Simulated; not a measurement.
Results of a calculation; reference values are marked as such.
The lanthanum ion La+, 56 electrons, occupied as [Xe] 5d1.5 6s0.5 (fractional occupations, a model configuration).

Level of theory: scalar-relativistic Kohn-Sham, PBEsol, spin-polarised, spherical densities, finite nucleus; open shells are filled with parallel spins first (spin-orbit coupling, left out, can overturn this in heavy ions); Fermi nuclear charge, rms radius 4.855 fm (a radial shooting solver on a logarithmic mesh with Libxc functionals).

Energy parts (hartree):
| part | energy |
|---|---|
| total | -8489.4325 |
| kinetic | 8978.4036 |
| electron-nucleus | -20537.8847 |
| Hartree | 3269.7665 |
| exchange-correlation | -199.7180 |

Orbitals (lengths in bohr, moments of r in powers of bohr):
orbital  occ.  eigenvalue (hartree)   <1/r>
1s up       1             -1423.489   61.99
1s down     1             -1423.489   61.99
2s up       1             -226.7675   14.27
2s down     1             -226.7658   14.27
2p up       3             -203.3046   13.55
2p down     3             -203.3033   13.55
3s up       1             -48.63119   5.167
3s down     1             -48.63029   5.168
3p up       3             -41.13783   4.899
3p down     3             -41.13685   4.899
3d up       5             -30.36003   4.646
3d down     5             -30.35863   4.646
4s up       1              -9.95274   2.151
4s down     1              -9.95017   2.151
4p up       3              -7.51500   1.984
4p down     3              -7.51260   1.984
4d up       5              -3.98716   1.724
4d down     5              -3.98461   1.724
5s up       1              -1.61339  0.8469
5s down     1              -1.59568  0.8524
5p up       3              -1.01116  0.7201
5p down     3              -0.98565  0.7281
5d up     1.5              -0.30452  0.4591
5d down     0              -0.26196  0.4681
6s up     0.5              -0.30551  0.3143
6p up       0              -0.19461  0.2495

The highest occupied level is 5d up at -8.286 eV. The density falls to 0.001 e/bohr^3 at r = 4.59 bohr. The spin density at the nucleus is 8.25 e/bohr^3 (1s 0.04, 2s -0.12, 3s -0.03, 4s 0.19, 5s -2.44, 6s 10.61). Summed over all electrons, <r^2> = 63.36 bohr^2, which gives a Langevin (diamagnetic) susceptibility term of -50.2 x 10^-6 cm^3/mol. Spin moment in Bohr magnetons: 2.

Run time: the calculation behind this took 0.27 s on one thread (processor not recorded).
